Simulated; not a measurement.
Reactions of C2H9AlSi, SMILES `C[SiH](C)[AlH2]`.

Program: an electronic-structure code. Geometries: PBE0-D4/def2-TZVP. ΔE: electronic, gas phase. CCSD(T)/CBS adds triple-zeta CCSD(T) − MP2 to the extrapolated MP2 energy (def2 sets, frozen cores). This one scheme is used for every species. DFT in def2-TZVPP. B3LYP here is the variant with VWN-RPA as its local correlation; programs differ in this. Elements past krypton have def2 core potentials. For Br, Ge, I outer-core shells are correlated without core-valence functions, which leaves a few kJ/mol of doubt a bond. Scalar relativity is left out up to krypton. One conformer a species, not always the lowest.

| reaction | r2SCAN-D4 (eV) | ωB97M-V (eV) | B3LYP-D4 (eV) | MP2/CBS(def2) (eV) |
| --- | --- | --- | --- | --- |
| `C[SiH](C)[AlH2]` + `O[SiH](O)Br` → `O[SiH](Br)[O][AlH2]` + `C[SiH2]C` | -1.80 | -1.87 | -1.86 | -1.93 |
| `C[SiH](C)[AlH2]` + dimethylamine → `C[N](C)[AlH2]` + `C[SiH2]C` | -1.12 | -1.17 | -1.14 | -1.22 |
| `C[SiH](C)[AlH2]` + `Cl[SiH2][NH][GeH3]` → `C[SiH](C)[N]([GeH3])[SiH2]Cl` + `[AlH3]` | -0.75 | -0.88 | -0.82 | -0.94 |
| `C[SiH](C)[AlH2]` + `NC#C[SiH3]` → `[AlH2][NH]C#C[SiH3]` + `C[SiH2]C` | -1.23 | -1.28 | -1.26 | -1.36 |
| `C[SiH](C)[AlH2]` + `O[SiH](O)O` → `O[SiH](O)[O][AlH2]` + `C[SiH2]C` | -1.77 | -1.84 | -1.82 | -1.89 |
| `C[SiH](C)[AlH2]` + `BN([SiH3])[SiH2]C` → `BN([SiH2]C)[SiH](C)C` + `[AlH2][SiH3]` | -0.28 | -0.28 | -0.28 | -0.26 |
| `C[SiH](C)[AlH2]` + `BNCC` → `CC[NH][AlH2]` + `B[SiH](C)C` | 0.82 | 0.79 | 0.82 | 0.76 |
| `C[SiH](C)[AlH2]` + `BO[SiH3]` → `C[SiH]([AlH2])O[SiH3]` + `BC` | 0.31 | 0.31 | 0.28 | 0.29 |
| `C[SiH](C)[AlH2]` + `C=CCO` → `C=CC[O][AlH2]` + `C[SiH2]C` | -1.52 | -1.58 | -1.56 | -1.63 |
| `C[SiH](C)[AlH2]` + HI → `C[SiH](C)I` + `[AlH3]` | -1.06 | -1.15 | -1.06 | -1.31 |

(1) Give the CCSD(T)/CBS values in the same order. (Best estimate.)

Largest T1 diagnostic: 0.014, for `[AlH2][NH]C#C[SiH3]`.

Answers

(1) The calculation gave: -1.84, -1.12, -0.83, -1.25, -1.80, -0.27, 0.78, 0.30, -1.53, -1.13 eV.

Wall times of runs on species here (2 to 21 atoms): PBE0-D4/def2-TZVPP single point (26 runs), 0.35 to 9.5 s each on 2 to 4 threads, plus one NVIDIA H100 GPU for 3 of the runs; PBE0-D4/def2-TZVP vibrational analysis (19 runs), 3.6 s to 5.2 min each on 2 to 4 threads, plus one NVIDIA H100 GPU for one of the runs. They ran on various AMD EPYC, Arm Neoverse and Intel Xeon processors (where recorded). Some hosts and some GPUs were shared, so the times are rough. The program was a development build.
